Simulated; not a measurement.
`C=C([SiH3])S` and `BOC(=C)[SiH3]` differ in one atom or group.

PBE0-D4/def2-TZVP geometries, multiplicity 1. Each molecule was computed in one conformer, which needn't be the lowest.

```
                                        property  `C=C([SiH3])S`
size of the dipole moment (B3LYP/def2-TZVPP) / D            1.11
               HOMO energy (PBE/def2-TZVPP) / eV           -5.62
               LUMO energy (PBE/def2-TZVPP) / eV           -1.49
              LUMO energy (PBE0/def2-TZVPP) / eV           -0.55
         HOMO–LUMO gap (ωB97M-V/def2-TZVPP) / eV           10.34
              HOMO energy (PBE0/def2-TZVPP) / eV           -6.69
```

Give the same properties after the change, and the shifts. (An estimate is asked.)

The calculation gave: 
| property | `BOC(=C)[SiH3]` | shift |
| --- | --- | --- |
| size of the dipole moment (B3LYP/def2-TZVPP) / D | 0.82 | -0.29 |
| HOMO energy (PBE/def2-TZVPP) / eV | -6.58 | -0.96 |
| LUMO energy (PBE/def2-TZVPP) / eV | -1.97 | -0.48 |
| LUMO energy (PBE0/def2-TZVPP) / eV | -0.96 | -0.41 |
| HOMO–LUMO gap (ωB97M-V/def2-TZVPP) / eV | 10.81 | 0.47 |
| HOMO energy (PBE0/def2-TZVPP) / eV | -7.64 | -0.95 |

With PBE0 the HOMO falls by 0.95 eV and the LUMO falls by 0.41 eV, so the gap widens by about 0.54 eV. PBE moves the HOMO by -0.96 eV and ωB97M-V by -1.04 eV. Dipoles are sizes alone; their direction can turn.

B3LYP here is the variant with VWN-RPA as its local correlation; programs differ in this.

Positive LUMOs are unbound, so they and the gaps depend on the basis.

Wall times of runs on species here (10 to 12 atoms): PBE0-D4/def2-TZVPP single point (2 runs), 2.8 to 4.2 s each on 2 to 4 threads; wB97M-V/def2-TZVPP single point (2 runs), 9 to 17 s each on 2 to 4 threads; B97M-V/def2-TZVPP single point, 14 s on 2 threads; PBE0-D4/def2-TZVP relaxation (2 runs), 23 to 29 s each on 2 to 4 threads; PBE0-D4/def2-TZVP vibrational analysis, 2.9 min on 2 threads. They ran on AMD EPYC 7B13 or Arm Neoverse V2. The hosts were shared, and the program was a development build.
